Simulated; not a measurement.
Computed with an electronic-structure code on PBE0-D4/def2-TZVP structures; ΔE is electronic, products minus reactants. CCSD(T)/CBS adds triple-zeta CCSD(T) − MP2 to the extrapolated MP2 energy (def2 sets, frozen cores). This one scheme is used for every species. DFT in def2-TZVPP. B3LYP here is the variant with VWN-RPA as its local correlation; programs differ in this. HSE06 is defined as in plane-wave codes. Each species was taken in one conformer, which may not be the lowest.

`CCB(F)F` + `C=N` → `C=NB(F)F` + ethane  (ligand exchange at a B–C bond)

```
      level  ΔE (kJ/mol)
LDA (SPW92)        -64.3
   B3LYP-D4        -64.9
   HSE06-D4        -59.5
    r2SCAN0        -60.9
```

What does CCSD(T)/CBS give? (Best estimate.)

Computed: -53.4 kJ/mol. The listed levels differ from it by -10.9, -11.5, -6.1, -7.5 kJ/mol.

What do rigid-rotor, harmonic-oscillator terms from PBE0-D4/def2-TZVP frequencies (298.15 K, 1 bar) make of the CCSD(T)/CBS value? (Best estimate.)

Computed: ΔZPE = +0.8 kJ/mol, ΔH = -53.2 kJ/mol, ΔS = -19 J/(mol·K), ΔG = -47.6 kJ/mol. Modes under 50 cm⁻¹ make the entropy rough.

Largest T1 diagnostic among the species: 0.013.

In def2-TZVPP, CCSD(T) changes the Hartree–Fock value by +10.4 kJ/mol (the triples alone add +0.7 kJ/mol) and MP2 changes it by +7.6 kJ/mol. Leaving LDA and LC-ωPBE aside and taking each functional with its dispersion term where it has one, the values, not all of them listed here, spread over 11.0 kJ/mol, from BLYP-D4 to ωB97X-V. At CCSD(T), def2-SVP lies −9.5 kJ/mol from the extrapolated value and def2-TZVPP +0.0 kJ/mol.

CCSD(T)/CBS has its own doubt, a few kJ/mol and more with outer-core shells, so smaller differences from it don't rank the levels.

Wall-clock times of runs on species here (5 to 10 atoms): BLYP-D4/def2-TZVPP single point (4 runs), 0.6 to 1.7 s each; CCSD(T)/def2-SVP single point (4 runs), 0.5 to 3.9 s each; wB97X-V/def2-TZVPP single point (4 runs), 2.4 to 6.5 s each; PBE0-D4/def2-TZVP vibrational analysis (4 runs), 11 s to 1.7 min each. They ran on 2 to 4 threads of Arm Neoverse V1 or Arm Neoverse V2 (where recorded). Some hosts were shared with other jobs. The program was a development build.
